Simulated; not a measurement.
Lr4+, configuration [Rn] 5f13. Calculated with a radial shooting solver on a logarithmic mesh with Libxc functionals: Dirac Kohn-Sham, RPBE, spin-unpolarised, spherical densities, point nucleus; open shells fill j = l - 1/2 first.

X-ray form factor f0, the Fourier transform of the density (f0(0) = 99):

sin(theta)/lambda (1/angstrom),f0 (electrons)
0.05,98.213
0.1,95.959
0.15,92.519
0.2,88.277
0.25,83.626
0.3,78.897
0.4,70.053
0.5,62.591
0.6,56.493
0.8,47.271
1,40.587
1.25,34.303
1.5,29.292
2,21.535

Run time: the calculation behind this took 0.22 s of wall time on one thread (processor not recorded).
